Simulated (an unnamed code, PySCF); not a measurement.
Energy difference R1 → P1, each structure at its B3LYP-D3(BJ)/def2-TZVP stationary point, reached from a drawn start; harmonic modes at that level show minima.
R1, H8O2Si2 (SMILES O.[SiH3]O[SiH3]) (charge 0, multiplicity 1):
```
atom    x (Å)    y (Å)    z (Å)
----  -------  -------  -------
Si     1.4997   0.5714   0.2442
O     -0.1126   0.2232   0.1233
Si    -1.5730   0.9870   0.0379
H      2.1022   0.6260  -1.1032
H      1.6603   1.8830   0.9152
H      2.1363  -0.4881   1.0512
H     -2.6176  -0.0257   0.2909
H     -1.7570   1.5823  -1.3040
H     -1.6360   2.0544   1.0623
O      0.1677  -2.5648  -0.8116
H      0.2429  -3.1406  -0.0443
H     -0.1129  -1.7081  -0.4621
```
P1, H8O2Si2 (SMILES O[SiH3].O[SiH3]) (charge 0, multiplicity 1, Z-matrix in Å and degrees):
```
O
H 1 0.9603
Si 1 1.6577 2 118.55
H 3 1.4743 1 105.72 2 177.38
H 3 1.4825 4 110.20 1 -120.56
H 3 1.4834 4 110.28 5 -119.52
Si 1 2.9890 2 103.61 3 -126.30
O 7 1.6586 2 163.72 1 172.76
H 8 0.9598 7 118.35 2 79.40
H 7 1.4714 8 104.97 9 -178.71
H 7 1.4831 10 111.44 8 -119.31
H 7 1.4841 10 111.33 11 -121.43
```

P less R. No zero-point or thermal terms. One arrangement of each flexible species, with no search for the lowest. No counterpoise correction.

Frozen-core correlation throughout.

Programs: unnamed code; PySCF for the D3/D4 terms. Each number belongs to the level named beside it.

Problem. What is the computed reaction energy (revPBE-D4/def2-TZVPPD)?

Solution. 21 kJ/mol

Problem. Predict the reaction energy from CCSD(T)/aug-cc-pV(T+d)Z.

Solution. 25 kJ/mol

Problem. Predict the reaction energy from HF/aug-cc-pV(D+d)Z.

Solution. 20 kJ/mol
